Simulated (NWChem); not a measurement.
```tsv
	SMILES	formula	geometry optimised at
A	O=C[Si@@H](O)F	CH3FO2Si	PBE0/def2-SVP
B	O1CO[SiH]1F	CH3FO2Si	PBE0/def2-SVP
C	O=C(O)[SiH2]F	CH3FO2Si	PBE0/def2-SVP
D	[SiH3][Si@H]1N=CO1	CH5NOSi2	B3LYP/6-31G* (spherical d)
```

Problem. Rank by dipole moment, lowest first, as NWChem gives it at B3LYP/def2-TZVP. Flexible species stand in one conformer each, which need not be the lowest.

Solution. C (0.45 D), B (1.20 D), D (1.50 D), A (1.81 D)
